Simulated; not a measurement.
Start from `B[CH]([AlH2])BN` and change one atom or group to get `BCBN`.

PBE0-D4/def2-TZVP geometries, multiplicity 1. Each molecule was computed in one conformer, which needn't be the lowest.

| property | `B[CH]([AlH2])BN` |
| --- | --- |
| size of the dipole moment (ωB97M-V/def2-TZVPP) / D | 3.31 |
| HOMO–LUMO gap (PBE/def2-TZVPP) / eV | 4.75 |
| HOMO energy (ωB97M-V/def2-TZVPP) / eV | -9.88 |
| size of the dipole moment (PBE/def2-TZVPP) / D | 3.45 |
| LUMO energy (PBE0/def2-TZVPP) / eV | -1.01 |
| HOMO–LUMO gap (PBE0/def2-TZVPP) / eV | 6.72 |

Task: Give the same properties after the change, and the shifts. (An estimate is asked.)

Result: the program gave:
| property | `BCBN` | shift |
| --- | --- | --- |
| size of the dipole moment (ωB97M-V/def2-TZVPP) / D | 2.09 | -1.22 |
| HOMO–LUMO gap (PBE/def2-TZVPP) / eV | 4.83 | 0.08 |
| HOMO energy (ωB97M-V/def2-TZVPP) / eV | -10.68 | -0.80 |
| size of the dipole moment (PBE/def2-TZVPP) / D | 2.26 | -1.19 |
| LUMO energy (PBE0/def2-TZVPP) / eV | -1.22 | -0.21 |
| HOMO–LUMO gap (PBE0/def2-TZVPP) / eV | 7.13 | 0.41 |

With PBE0 the HOMO falls by 0.62 eV and the LUMO falls by 0.21 eV, so the gap widens by about 0.41 eV. PBE moves the HOMO by -0.43 eV and ωB97M-V by -0.80 eV. Dipoles are sizes alone; their direction can turn.

Positive LUMOs are unbound, so they and the gaps depend on the basis.

Wall times of runs on species here (11 to 13 atoms): PBE0-D4/def2-TZVPP single point (2 runs), 3 to 5.5 s each on 2 to 4 threads; B97M-V/def2-TZVPP single point, 12 s on 2 threads; PBE0-D4/def2-TZVP relaxation (2 runs), 58 to 85 s each on 2 to 4 threads; PBE0-D4/def2-TZVP vibrational analysis, 2.4 min on 2 threads. They ran on AMD EPYC 7R43 or Arm Neoverse V1. The hosts were shared, and the program was a development build.
